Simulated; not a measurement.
Results of a calculation; reference values are marked as such.
Neutral argon, configuration [Ar]. Level of theory: scalar-relativistic Kohn-Sham, PBE, spin-polarised, spherical densities, finite nucleus; Fermi nuclear charge, rms radius 3.4274 fm (a radial shooting solver on a logarithmic mesh with Libxc functionals).

Normalised radial functions P(r) = r R(r), r in bohr:

```
   r/bohr * 2s, o 3s, + 3p (the largest magnitude, 1.62, reaches the edge; | marks zero, & curves that meet)
 0.008345                             + o  *
  0.01061                             + o   *
  0.01349                             + o     *
  0.01728                             +  o     *
  0.02197                             +  o      *
  0.02793                             |+  o       *
  0.03579                             |+  o        *
   0.0455                             |+  o        *
  0.05784                             | + o       *
  0.07412                             |  &      *
  0.09423                             | o +*
   0.1198                            &|    +
   0.1535                    *     o  |     +
   0.1951            *          o     |     +
   0.2481     *                o      |     +
   0.3179  *                   o      |    +
   0.4041   *                    o    |  +
   0.5179        *                   +o
   0.6583               *       +     |     o
   0.8369                   +  *      |           o
    1.072                +         *  |              o
    1.363               +            *|              o
    1.733                 +           *           o
    2.221                    +        *      o
    2.823                       +     *   o
    3.589                          +  *o
      4.6                            +&
    5.847                             &
```

2s: eigenvalue -296.99 eV, 1 radial node at r = 0.117 bohr, <r> = 0.414 bohr, 90 % of the charge inside 0.646 bohr. 3s: eigenvalue -24.287 eV, 2 radial nodes at r = 0.113, 0.515 bohr, <r> = 1.41 bohr, 90 % of the charge inside 2.14 bohr. 3p: eigenvalue -10.270 eV, 1 radial node at r = 0.488 bohr, <r> = 1.66 bohr, 90 % of the charge inside 2.65 bohr.

Run time: the run behind this took 0.1 s (wall time) on one thread (processor not recorded).
